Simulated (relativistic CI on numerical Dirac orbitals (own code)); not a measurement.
# Rf⁵¹⁺: computed level list

Method of calculation: Dirac-Coulomb-Breit CI, orbitals from a KLI potential per configuration, model QED (radiative potential, 1s self-energy scaled to tabulated hydrogen-like ionisation energies), unscaled Slater integrals (own radial code, finite nucleus).

CI space (outside the closed core [Ar] 3d10 4p6 4d10): 4s2 4f7, 4s2 4f6 5s, 4s2 4f5 5s2, 4s 4f8, 4f9, 4f7 5s2. Levels of other configurations are missing.

```tsv
No.	Configuration	Term	J	E (cm⁻¹)	%	Next component (%)	jj configuration (%)
41	4s2 4f7	6G°	9/2	485585	19	17 2G°	4f5/2^4 4f7/2^3 (93)
42	4s2 4f7	6G°	11/2	490553	22	20 2I°	4f5/2^4 4f7/2^3 (93)
43	4s2 4f7	4G°	7/2	492596	35	18 4H°	4f5/2^4 4f7/2^3 (94)
44	4s2 4f7	4K°	15/2	492804	25	23 2K°	4f5/2^4 4f7/2^3 (98)
45	4s2 4f7	6F°	5/2	494372	21	18 4D°	4f5/2^4 4f7/2^3 (91)
46	4s2 4f7	2I°	13/2	495707	15	15 4I°	4f5/2^4 4f7/2^3 (93)
47	4s2 4f7	4I°	15/2	496260	27	21 2K°	4f5/2^4 4f7/2^3 (97)
48	4s2 4f7	2H°	9/2	499914	34	26 4I°	4f5/2^4 4f7/2^3 (95)
49	4s2 4f7	2L°	17/2	502252	33	25 2M°	4f5/2^4 4f7/2^3 (95)
50	4s2 4f7	2M°	19/2	502460	31	23 4L°	4f5/2^4 4f7/2^3 (98)
51	4s2 4f7	2I°	13/2	508444	42	24 4I°	4f5/2^4 4f7/2^3 (97)
52	4s2 4f7	4L°	17/2	510114	36	29 4K°	4f5/2^4 4f7/2^3 (98)
53	4s2 4f7	4D°	3/2	513594	27	26 6F°	4f5/2^4 4f7/2^3 (84)
54	4s2 4f7	4H°	9/2	514625	28	16 4G°	4f5/2^4 4f7/2^3 (95)
55	4s2 4f7	4H°	11/2	516182	27	18 4I°	4f5/2^4 4f7/2^3 (92)
56	4s2 4f7	2I°	13/2	516973	20	19 4H°	4f5/2^4 4f7/2^3 (92)
57	4s2 4f7	4F°	7/2	520609	22	17 4G°	4f5/2^4 4f7/2^3 (89)
58	4s2 4f7	4D°	1/2	526382	57	30 2P°	4f5/2^4 4f7/2^3 (86)
59	4s2 4f7	4G°	5/2	526563	42	40 2F°	4f5/2^4 4f7/2^3 (87)
60	4s2 4f7	4D°	3/2	527746	32	26 4F°	4f5/2^4 4f7/2^3 (78)
61	4s2 4f7	4H°	7/2	531061	24	18 4F°	4f5/2^4 4f7/2^3 (90)
62	4s2 4f7	2I°	11/2	540849	24	20 2H°	4f5/2^4 4f7/2^3 (91)
63	4s2 4f7	2I°	13/2	543553	20	19 2K°	4f5/2^4 4f7/2^3 (93)
64	4s2 4f7	4D°	5/2	543920	41	20 4P°	4f5/2^4 4f7/2^3 (94)
65	4s2 4f7	2G°	7/2	546285	34	20 4G°	4f5/2^4 4f7/2^3 (86)
66	4s2 4f7	4K°	15/2	546736	29	26 4L°	4f5/2^4 4f7/2^3 (96)
67	4s2 4f7	4L°	17/2	555239	29	28 2L°	4f5/2^4 4f7/2^3 (92)
68	4s2 4f7	4G°	9/2	556196	32	22 2G°	4f5/2^4 4f7/2^3 (90)
69	4s2 4f7	2M°	19/2	562177	38	37 4L°	4f5/2^4 4f7/2^3 (89)
70	4s2 4f7	4G°	11/2	572426	30	21 2H°	4f5/2^4 4f7/2^3 (91)
71	4s2 4f7	8S°	7/2	572493	20	17 4D°	4f5/2^3 4f7/2^4 (69)
72	4s2 4f7	4I°	9/2	577882	30	20 4G°	4f5/2^4 4f7/2^3 (81)
73	4s2 4f7	2D°	3/2	581048	28	21 4F°	4f5/2^4 4f7/2^3 (81)
74	4s2 4f7	2F°	7/2	598251	19	18 2G°	4f5/2^4 4f7/2^3 (81)
75	4s2 4f7	2I°	11/2	599547	20	19 4G°	4f5/2^4 4f7/2^3 (88)
76	4s2 4f7	4G°	5/2	601327	33	27 2F°	4f5/2^4 4f7/2^3 (79)
77	4s2 4f7	4D°	1/2	601526	47	26 2P°	4f5/2^4 4f7/2^3 (62)
78	4s2 4f7	6D°	9/2	607342	28	19 6I°	4f5/2^3 4f7/2^4 (79)
79	4s2 4f7	2I°	13/2	607459	33	31 4H°	4f5/2^4 4f7/2^3 (76)
80	4s2 4f7	4D°	7/2	609433	36	21 2G°	4f5/2^4 4f7/2^3 (86)
81	4s2 4f7	2L°	15/2	620197	33	22 2K°	4f5/2^4 4f7/2^3 (75)
82	4s2 4f7	4N°	17/2	624269	30	28 6I°	4f5/2^3 4f7/2^4 (91)
83	4s2 4f7	4G°	9/2	627804	20	18 2G°	4f5/2^4 4f7/2^3 (69)
84	4s2 4f7	4G°	5/2	628555	18	16 6P°	4f5/2^3 4f7/2^4 (48)
85	4s2 4f7	4G°	11/2	630455	32	24 6I°	4f5/2^3 4f7/2^4 (77)
86	4s2 4f7	6I°	15/2	637343	33	21 2L°	4f5/2^3 4f7/2^4 (87)
87	4s2 4f7	2F°	5/2	637396	27	24 4G°	4f5/2^4 4f7/2^3 (58)
88	4s2 4f7	2Q°	23/2	640756	51	48 4N°	4f5/2^3 4f7/2^4 (99)
89	4s2 4f7	2I°	13/2	640895	32	27 6I°	4f5/2^3 4f7/2^4 (73)
90	4s2 4f7	4G°	5/2	644298	27	18 2D°	4f5/2^4 4f7/2^3 (56)
91	4s2 4f7	6D°	7/2	645920	15	15 2G°	4f5/2^3 4f7/2^4 (70)
92	4s2 4f7	2D°	3/2	649915	30	30 4D°	4f5/2^4 4f7/2^3 (76)
93	4s2 4f7	4I°	11/2	650257	29	27 2I°	4f5/2^4 4f7/2^3 (70)
94	4s2 4f7	4L°	19/2	651832	48	39 4N°	4f5/2^3 4f7/2^4 (91)
95	4s2 4f7	4N°	21/2	653000	61	36 2N°	4f5/2^3 4f7/2^4 (97)
96	4s2 4f7	6G°	3/2	654765	23	22 6D°	4f5/2^3 4f7/2^4 (85)
97	4s2 4f7	2Q°	25/2	655838	100		4f5/2^3 4f7/2^4 (100)
98	4s2 4f7	2K°	13/2	655927	33	21 4K°	4f5/2^4 4f7/2^3 (63)
99	4s2 4f7	4L°	17/2	666832	66	15 2L°	4f5/2^3 4f7/2^4 (97)
100	4s2 4f7	2G°	7/2	667562	23	20 4G°	4f5/2^4 4f7/2^3 (64)
101	4s2 4f7	4H°	9/2	669323	24	21 4G°	4f5/2^3 4f7/2^4 (77)
102	4s2 4f7	4H°	7/2	671815	20	17 2F°	4f5/2^4 4f7/2^3 (61)
103	4s2 4f7	2H°	11/2	672838	30	24 4G°	4f5/2^4 4f7/2^3 (57)
104	4s2 4f7	4D°	1/2	674183	38	30 6F°	4f5/2^3 4f7/2^4 (87)
105	4s2 4f7	2H°	9/2	674897	24	22 2G°	4f5/2^4 4f7/2^3 (64)
106	4s2 4f7	4L°	13/2	676418	35	25 2I°	4f5/2^3 4f7/2^4 (91)
107	4s2 4f7	4K°	13/2	680117	36	23 4H°	4f5/2^3 4f7/2^4 (94)
108	4s2 4f7	4K°	11/2	684524	25	19 4H°	4f5/2^3 4f7/2^4 (83)
109	4s2 4f7	4I°	15/2	684829	45	28 2K°	4f5/2^4 4f7/2^3 (65)
110	4s2 4f7	4G°	5/2	685953	42	22 4D°	4f5/2^3 4f7/2^4 (84)
```

Energies count from the lowest computed level; ° marks odd parity. Filled j subshells are mostly left out of the jj labels.

The mean weight of the leading LS term, summed over parents, in these 70 levels is 32 %, and that of the leading jj configuration (from the same eigenvectors) 84 %, so jj coupling describes them better and the LS labels are nominal.

At this charge energies of transitions that change n are usually good to better than 1 %, and those within a shell (Δn = 0) to a few per cent.

LS names give the leading component of a level, which can be under half, so a name can repeat, a term be missing and a line seem to break the LS rules.

Timing: the run behind this needed 1.4 s on one thread (processor not recorded).
